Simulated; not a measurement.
Calculated with an electronic-structure code (gas phase, PBE0-D4/def2-TZVP geometries, no zero-point term in ΔE). CCSD(T)/CBS is the MP2 limit (def2-TZVPP, def2-QZVPP) plus CCSD(T) − MP2 in def2-TZVPP, frozen cores. This one scheme is used for every species. Functionals use def2-TZVPP. B3LYP here is the variant with VWN-RPA as its local correlation; programs differ in this. For Br outer-core shells are correlated without core-valence functions, which leaves a few kJ/mol of doubt a bond. Scalar relativity is left out up to krypton. One conformer a species, not always the lowest. Close contacts that the SMILES don't draw, and that count in the energies: Zn···O 2.23 Å in `OC[O][Zn][Br]`.

Consider the ligand exchange at a Zn–Cl bond: `[Cl][Zn][Br]` + `OCO` → `OC[O][Zn][Br]` + HCl.

`[Cl][Zn][Br]`:

```xyz
3

Cl   -0.361   -2.100    0.059
Zn   -0.008   -0.044    0.001
Br    0.369    2.144   -0.061
```

`OCO`:

Cartesian coordinates in Å:
```
O 0.580 0.686 -0.824
C 0.287 -0.200 0.215
O -1.084 -0.333 0.446
H 0.188 0.336 -1.631
H 0.813 0.197 1.089
H 0.643 -1.213 0.003
H -1.426 0.528 0.702
```

`OC[O][Zn][Br]`:

Cartesian coordinates in Å:
```
O -0.660 0.342 -0.645
C -0.221 0.778 0.678
O 0.894 0.064 0.966
Zn 1.038 -1.093 -0.451
Br 1.618 -2.715 -1.875
H -1.606 0.173 -0.670
H -0.020 1.855 0.611
H -1.044 0.595 1.387
```

HCl:

Cartesian coordinates in Å:
```
Cl 0.511 0.357 -0.141
H -0.511 -0.357 0.141
```

Q: Is it downhill or uphill in electronic energy at CCSD(T)/CBS, and by how much? (Estimate.)

A: Computed: Uphill: ΔE = +0.79 eV.

Q: What do these levels give: B3LYP-D4, ωB97X-V, B2PLYP, PBE0, HF/def2-TZVPP, CCSD/CBS(def2)? (An estimate is asked.)

A: Computed: B3LYP-D4 0.82, ωB97X-V 0.80, B2PLYP 0.81, PBE0 0.89, HF/def2-TZVPP 1.01, CCSD/CBS(def2) 0.83 eV.

Largest T1 diagnostic among the species: 0.013.

From PBE to PBE0 (25 % exact exchange), in def2-TZVPP and without D4, ΔE moves by +0.06 eV. In def2-TZVPP, CCSD(T) changes the Hartree–Fock value by −0.29 eV (the triples alone add −0.04 eV) and MP2 changes it by −0.27 eV.

Wall-clock times of runs on species here (2 to 8 atoms): PBE0-D4/def2-TZVPP single point (4 runs), 0.2 to 6 s each on 2 to 4 threads; CCSD(T)/def2-QZVPP single point (2 runs), 0.95 to 3.1 s each on 2 threads, plus one NVIDIA H100 GPU for one of the runs; CCSD(T)/def2-TZVPP single point (2 runs), 0.25 to 12 s each on 2 threads; PBE0-D4/def2-TZVP vibrational analysis (3 runs), 1.5 s to 3.6 min each on 2 to 4 threads. They ran on various AMD EPYC and Arm Neoverse processors (where recorded). Some hosts and some GPUs were shared, so the times are rough. The program was a development build.
